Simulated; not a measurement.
Two members of one family (Series CuX(NH3)), computed with an electronic-structure code in the gas phase. The two geometries come from different levels. A negative affinity means that the extra electron isn't bound at that geometry and level; within about 0.2 eV of zero the sign isn't settled. Binding counts from free atoms in the multiplicity of their measured ground term, without zero-point energy. Names give formal oxidation states. A dash marks a value that wasn't run or was left out as unsound. The structures are stationary points that may keep the symmetry of their start. Remarks come from the PBE and PBE0 runs and from stability tests at other levels; not every state was tested. A HOMO above zero means that the electron is unbound at that level and held by the basis, or that self-interaction error raises the level; the energy of removing that electron tells which.

First: Cu(NH3)H (singlet, charge 0, r2SCAN-D4/def2-TZVP geometry).

Cartesian coordinates in Å:
```
Cu -1.203 0.122 -0.312
N 0.690 -0.070 0.179
H 1.257 0.669 -0.230
H 1.068 -0.958 -0.143
H 0.817 -0.030 1.188
H -2.628 0.267 -0.682
```

```tsv
level	HOMO (eV)	LUMO (eV)	gap (eV)	vertical EA (eV)	binding per atom (eV)
PBE-D4/def2-TZVPD	-4.62	-1.45	3.17	-0.33	2.88
r2SCAN-D4/def2-TZVPD	-4.63	-0.82	3.81	-0.40	2.84
PBE0-D4/def2-SVP	-5.27	0.08	5.35	–	2.81
PBE0-D4/def2-TZVPD	-5.69	-0.76	4.93	-0.42	2.78
ωB97M-V/def2-TZVP	-7.96	1.02	8.98	–	2.84
```

Metal–donor distances: 1 × N 1.97 Å, 1 × H 1.48 Å. Remarks: HOMO above zero (-1 doublet).

Second: Cu(NH3)(CN) (singlet, charge 0, r2SCAN-D4/def2-SVP geometry).

```
atom   x (Å)   y (Å)   z (Å)
 Cu1  -0.303  -0.493  -0.100
  N2   0.699   1.135   0.230
  H3   1.370   1.030   0.996
  H4   0.092   1.921   0.481
  H5   1.236   1.433  -0.589
  C6  -1.244  -2.022  -0.409
  N7  -1.849  -3.005  -0.609
```

Task: What does the change do? Estimate second minus first.

Result: 
```csv
level,Δ HOMO (eV),Δ LUMO (eV),Δ gap (eV),Δ vertical EA (eV),Δ binding per atom (eV)
PBE-D4/def2-TZVPD,-1.23,-0.63,0.60,0.62,1.10
r2SCAN-D4/def2-TZVPD,-1.27,-0.63,0.64,0.63,0.98
PBE0-D4/def2-SVP,-1.53,-0.73,0.80,–,1.05
PBE0-D4/def2-TZVPD,-1.52,-0.59,0.92,0.61,1.02
ωB97M-V/def2-TZVP,-1.73,-0.78,0.95,–,1.00
```

Metal–donor distances: 1 × N 1.94 Å, 1 × C 1.82 Å. Remarks: HOMO above zero (-1 doublet).

Cost: 20 timed runs behind this (inputs of 6 to 7 atoms) took 0.65 to 12 s of wall time each (median 2.2 s), on 4 threads of Arm Neoverse V2 or Intel Xeon Platinum 8259CL. Of these: PBE0-D4/def2-SVP single point (2 runs, 6 to 7 atoms), 0.65 to 0.85 s each; PBE0-D4/def2-TZVP single point (2 runs, 6 to 7 atoms), 0.95 to 1.4 s each; PBE0-D4/def2-TZVPD single point (4 runs, 6 to 7 atoms), 0.85 to 12 s each; r2SCAN-D4/def2-TZVPD single point (4 runs, 6 to 7 atoms), 1.3 to 12 s each; r2SCAN-D4/def2-TZVP relaxation (6 atoms), 6 s; r2SCAN-D4/def2-SVP relaxation (7 atoms), 9 s. The times give a sense of scale, and aren't a controlled comparison. The hosts were shared, and the program was a development build.
